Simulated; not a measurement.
Spin polarisation of the 7p3 shell in Mc. Start: [Rn] 5f14 6d10 7s2 7p(up 1.5, down 1.5); electrons of 7p are moved from spin down to spin up, other shells keep equal spins. Calculated with a radial shooting solver on a logarithmic mesh with Libxc functionals: scalar-relativistic Kohn-Sham, LDA (Slater exchange, Perdew-Wang correlation), spin-polarised, spherical densities, finite nucleus; Fermi nuclear charge, rms radius of each element as measured or else 0.836 A^(1/3) + 0.57 fm.

| moment (Bohr magnetons) | E - E(0) (eV) | e(7p up) (eV) | e(7p down) (eV) | 7s down minus up (eV) | 6d down minus up (eV) |
|---|---|---|---|---|---|
| 0 | 0.000 | -4.450 | -4.450 | 0.000 | 0.000 |
| 0.75 | -0.062 | -4.602 | -4.272 | 0.231 | 0.085 |
| 1.5 | -0.248 | -4.731 | -4.063 | 0.464 | 0.169 |
| 2.25 | -0.564 | -4.835 | -3.818 | 0.699 | 0.254 |
| 3 | -1.012 | -4.912 | -3.523 | 0.939 | 0.340 |

At moment 3 the spin-polarisation energy is -1.012 eV and the 7p exchange splitting 1.389 eV, that is 0.463 eV per Bohr magneton; E = -I m^2/4 would give I = 0.450 eV.

Timing: 5 timed runs behind this took 0.27 to 0.28 s of wall time each (median 0.28 s), on one thread (processor not recorded).
